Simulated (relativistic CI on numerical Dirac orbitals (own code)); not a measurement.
# What each ingredient does to the levels of Ts LXXI

Base calculation: Dirac-Coulomb-Breit CI, orbitals from a KLI potential per configuration, a model potential for QED, unscaled Slater integrals.

Configuration list (outside the closed core [Ar] 3d10): 4s2.4p6.4d10.4f, 4s2.4p6.4d9.4f2, 4s2.4p6.4d10.5s, 4s2.4p5.4d10.4f2, 4s2.4p6.4d10.5p, 4s2.4p6.4d9.4f.5s, 4s.4p6.4d10.4f2, 4s2.4p6.4d10.5d, 4s2.4p6.4d9.4f.5p, 4s2.4p6.4d10.5f, 4s2.4p6.4d10.5g, 4s2.4p5.4d10.4f.5s, 4s2.4p6.4d10.6s, 4s2.4p6.4d9.4f.5f, 4s2.4p6.4d10.6p, 4s2.4p6.4d10.6d, 4s2.4p6.4d10.6f, 4s.4p6.4d10.5s2, 4s2.4p5.4d10.4f.5d, 4s2.4p6.4d10.7s. Double excitations out of closed p, d and f shells are left out; levels of such configurations are missing from the list, as are those of other unlisted configurations, and high levels can miss mixing partners.

The lowest level and the first level of each name with at least 55 % of one term (blank where a level has no safe partner in the second run):

```tsv
Level	Base (eV)	Shift (eV)
4s2.4p6.4d10.4f 2F°_5/2	0.000	0.000
4s2.4p6.4d10.4f 2F°_7/2	59.015	-59.015
4s2.4p6.4d9.4f2 4F_3/2	410.642	-19.691
4s2.4p6.4d9.4f2 4K_15/2	470.531	-69.804
4s2.4p6.4d9.4f2 2L_17/2	478.979	
4s2.4p6.4d9.4f2 2K_15/2	495.318	-85.915
4s2.4p6.4d9.4f2 2I_13/2	497.540	
4s2.4p6.4d9.4f2 4K_17/2	528.986	
4s2.4p6.4d9.4f2 2F_7/2	533.334	
4s2.4p6.4d9.4f2 4I_15/2	539.622	-129.498
```

At this charge energies of transitions that change n are usually good to better than 1 %, and those within a shell (Δn = 0) to a few per cent.

One thing was changed in a second run, which moved the levels as shown. Which?
A. QED terms removed
B. non-relativistic limit
C. valence Slater integrals scaled by 0.9
D. Breit term removed
E. configuration mixing switched off

B. Non-relativistic limit. Without relativity the fine structure collapses and s electrons lose their extra binding.

LS names give the leading component of a level, which can be under half, so a name can repeat, a term be missing and a line seem to break the LS rules.

Of two timed runs behind this, the shorter needed 0.71 s of wall time and the longer 1.6 s, on one thread of Arm Neoverse V2. The hosts were shared with other jobs, which can slow a run.
